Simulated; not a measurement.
cis-PdI2(PEt3)2 (C12H30I2P2Pd), 47 atoms. Hardware: 4 threads of AMD EPYC 7R13 on a shared host and a share (37 GiB) of an NVIDIA H100 80GB HBM3.

In the def2 sets I, Pd take a core potential; there is no spin–orbit coupling. Correlated methods freeze 30 core orbitals; core or outer-core shells of I, Pd are correlated, in sets that lack core-valence functions. Single mean-field runs in def2-SVP, def2-TZVP are fitted with def2-universal-jkfit.

Q: How many basis functions does each of these runs have, and roughly what does it cost? PBE0-D4/def2-TZVP, charge 0 singlet, energy, from earlier orbitals; PBE0-D4/def2-SVP, charge 0 singlet, energy, from earlier orbitals; B97M-V/def2-TZVP, charge 0 singlet, energy, from earlier orbitals; PBE-D4/def2-SVP, charge 0 singlet, energy, from earlier orbitals; PBE-D4/def2-SVP, charge 0 singlet, relaxation, 11 steps; MP2/def2-TZVP, charge 0 singlet, energy, from earlier orbitals; PBE-D4/def2-TZVP, charge 0 singlet, energy and forces, from earlier orbitals; r2SCAN-D4/def2-TZVP, charge 0 singlet, energy, from earlier orbitals.

A: Other jobs shared the machine, so times can vary by a factor of up to 3.

| run | functions | fitting or Cholesky vectors | wall time | peak host memory (GiB) |
| --- | --- | --- | --- | --- |
| PBE-D4/def2-SVP, charge 0 singlet, energy, from earlier orbitals | 437 | 2387 | 6 s | 0.84 |
| r2SCAN-D4/def2-TZVP, charge 0 singlet, energy, from earlier orbitals | 766 | 2387 | 8 s | 1.1 |
| PBE-D4/def2-TZVP, charge 0 singlet, energy and forces, from earlier orbitals | 766 | 2387 | 9.5 s | 1.1 |
| PBE0-D4/def2-SVP, charge 0 singlet, energy, from earlier orbitals | 437 | 2387 | 12 s | 0.84 |
| B97M-V/def2-TZVP, charge 0 singlet, energy, from earlier orbitals | 766 | 2387 | 14 s | 1.4 |
| PBE0-D4/def2-TZVP, charge 0 singlet, energy, from earlier orbitals | 766 | 2387 | 15 s | 1.1 |
| MP2/def2-TZVP, charge 0 singlet, energy, from earlier orbitals | 766 | 5647 | 16 s | 1.4 |
| PBE-D4/def2-SVP, charge 0 singlet, relaxation, 11 steps | 437 | 2387 | 47 s | 0.89 |
